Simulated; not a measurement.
Values are calculated unless marked as measured or tabulated.
All-electron atom: Bh2+ in [Rn] 5f14 6d2 7s1 7p2 (not the ground configuration).

Code: a radial shooting solver on a logarithmic mesh with Libxc functionals. Model: Dirac Kohn-Sham, PBE, spin-unpolarised, spherical densities, point nucleus; open shells are shared between the two j in proportion to 2j + 1.

Energy parts (eV):
| part | energy |
|---|---|
| total | -1139711.60 |
| kinetic | 1575134.57 |
| electron-nucleus | -3106897.93 |
| Hartree | 409506.15 |
| exchange-correlation | -17454.39 |

Orbitals (lengths in bohr, moments of r in powers of bohr; r(max) is where P^2 peaks):
orbital,occ.,eigenvalue (eV),r(max),<1/r>
1s1/2,2,-170192.9,0.005883,169.7
2s1/2,2,-33845.27,0.03761,44.62
2p1/2,2,-32743.95,0.02535,44.30
2p3/2,4,-24323.44,0.03652,27.21
3s1/2,2,-8958.394,0.1077,15.74
3p1/2,2,-8467.781,0.09868,15.57
3p3/2,4,-6452.153,0.1205,11.02
3d3/2,4,-5743.289,0.09143,10.92
3d5/2,6,-5381.142,0.09686,10.19
4s1/2,2,-2504.143,0.2386,6.704
4p1/2,2,-2275.786,0.2337,6.564
4p3/2,4,-1712.291,0.2740,5.014
4d3/2,4,-1372.478,0.2601,4.845
4d5/2,6,-1277.654,0.2707,4.584
4f5/2,6,-830.4577,0.2230,4.362
4f7/2,8,-803.1259,0.2275,4.264
5s1/2,2,-633.7716,0.4792,3.070
5p1/2,2,-536.3351,0.4865,2.946
5p3/2,4,-381.5120,0.5642,2.345
5d3/2,4,-244.0824,0.5884,2.133
5d5/2,6,-221.7699,0.6113,2.026
5f5/2,6,-64.3158,0.6806,1.599
5f7/2,8,-60.2153,0.6947,1.556
6s1/2,2,-123.8817,0.9747,1.319
6p1/2,2,-91.8386,1.038,1.198
6p3/2,4,-63.2650,1.238,0.9477
6d3/2,0.8,-28.3224,1.527,0.7061
6d5/2,1.2,-26.0304,1.609,0.6648
7s1/2,1,-26.7116,2.236,0.5204
7p1/2,0.666667,-19.4019,2.568,0.4443
7p3/2,1.33333,-15.3883,3.073,0.3699

The highest occupied level is 7p3/2 at -15.388 eV. Summed over all electrons, <r^2> = 73.60 bohr^2, which gives a Langevin (diamagnetic) susceptibility term of -58.3 x 10^-6 cm^3/mol. The density falls to 0.001 e/bohr^3 at r = 4.66 bohr.

Cost: the run behind this took 0.33 s of wall time on one thread (processor not recorded).
